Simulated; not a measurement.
## Energy profile

The step: CH₅ClSi ([CH3][SiH2][Cl]) + HF → SiH₂ClF ([F][SiH2][Cl]) + CH₄; bonds formed: Si1–F7, C2–H6; bonds broken: Si1–C2, H6–F7 (atoms numbered as in the saddle structure below).

```
10
angstrom
Si -0.4685 -0.8641 -0.2054
C 0.4398 1.0001 0.0764
H 0.3803 -1.9112 -0.7915
H -1.7146 -1.0920 0.5397
Cl -1.3377 -0.1564 -2.0086
H 0.5915 0.0263 0.9145
F 0.4767 -1.1030 1.4290
H 1.0983 1.4300 0.8509
H -0.4552 1.6175 0.0551
H 0.9893 1.0528 -0.8604
```

Electronic energies by CCSD(T) at an estimated basis limit (MP2 extrapolated from triple and quadruple zeta, plus CCSD(T) − MP2 in triple zeta), on PBE0-D4/def2-TZVP structures; CH6ClFSi, singlet; no counterpoise correction. Computed with an electronic-structure code (basis: def2-TZVPP and def2-QZVPP); correlated methods freeze the cores. Extrapolation: Hartree–Fock as exp(−7.88 √X), correlation as X^−2.97.

Problem. Give the profile in kcal/mol, counted from the separated reactants. (An estimate is asked for; the value comes from the calculation.)

Solution. Computed:
```json
{"point": "separated: CH5ClSi (linked as [CH3][SiH2][Cl]; Si1, C2, H3, H4, Cl5, H8, H9, H10; singlet) + HF (H6, F7; singlet)", "kcal/mol": "0.00"}
{"point": "start structure", "kcal/mol": "-1.55"}
{"point": "saddle", "kcal/mol": "35.90"}
{"point": "end structure", "kcal/mol": "-33.36"}
{"point": "separated: SiH2ClF (linked as [F][SiH2][Cl]; Si1, H3, H4, Cl5, F7; singlet) + CH4 (C2, H6, H8, H9, H10; singlet)", "kcal/mol": "-32.59"}
```

The T1 diagnostic stays at or below 0.011.

For scale, one of the runs: CCSD(T)/def2-TZVPP, 230 basis functions, launched by `dft run in.yaml --threads 4 --pin off --events-out ev --progress --plain --max-ram 9574MiB`. Time: 2.3 min of wall clock on 4 CPU threads of an AMD EPYC; the host was shared. Peak host memory: 3.8 GiB.
